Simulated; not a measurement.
Start from `CC[CH](C)[AlH2]` and change one atom or group to get `CCC(C)Cl`.

PBE0-D4/def2-TZVP geometries, multiplicity 1. Each molecule was computed in one conformer, which needn't be the lowest.

| property | `CC[CH](C)[AlH2]` |
| --- | --- |
| LUMO energy (B3LYP/def2-TZVPP) / eV | -1.42 |
| HOMO energy (ωB97M-V/def2-TZVPP) / eV | -9.30 |
| HOMO–LUMO gap (B3LYP/def2-TZVPP) / eV | 5.50 |
| size of the dipole moment (ωB97M-V/def2-TZVPP) / D | 1.10 |
| LUMO energy (PBE/def2-TZVPP) / eV | -2.01 |
| HOMO–LUMO gap (ωB97M-V/def2-TZVPP) / eV | 9.69 |

Task: What does the change do to each property? (Best estimate.)

Result: the program gave:
| property | `CCC(C)Cl` | shift |
| --- | --- | --- |
| LUMO energy (B3LYP/def2-TZVPP) / eV | 0.69 | 2.11 |
| HOMO energy (ωB97M-V/def2-TZVPP) / eV | -10.55 | -1.25 |
| HOMO–LUMO gap (B3LYP/def2-TZVPP) / eV | 8.66 | 3.16 |
| size of the dipole moment (ωB97M-V/def2-TZVPP) / D | 2.08 | 0.98 |
| LUMO energy (PBE/def2-TZVPP) / eV | -0.13 | 1.88 |
| HOMO–LUMO gap (ωB97M-V/def2-TZVPP) / eV | 13.15 | 3.46 |

With PBE0 the HOMO falls by 1.12 eV and the LUMO rises by 2.20 eV, so the gap widens by about 3.32 eV. PBE moves the HOMO by -0.91 eV and ωB97M-V by -1.25 eV. Dipoles are sizes alone; their direction can turn.

B3LYP here is the variant with VWN-RPA as its local correlation; programs differ in this.

Positive LUMOs are unbound, so they and the gaps depend on the basis.

Wall-clock times of runs on species here (14 to 16 atoms): PBE0-D4/def2-TZVPP single point (2 runs), 3.1 to 7 s each; B97M-V/def2-TZVPP single point, 9.5 s; wB97M-V/def2-TZVPP single point (2 runs), 12 to 16 s each; PBE0-D4/def2-TZVP relaxation (2 runs), 25 to 55 s each; PBE0-D4/def2-TZVP vibrational analysis, 3.1 min. They ran on 4 threads of Arm Neoverse V2 or Intel Xeon Platinum 8488C. The hosts were shared, and the program was a development build.
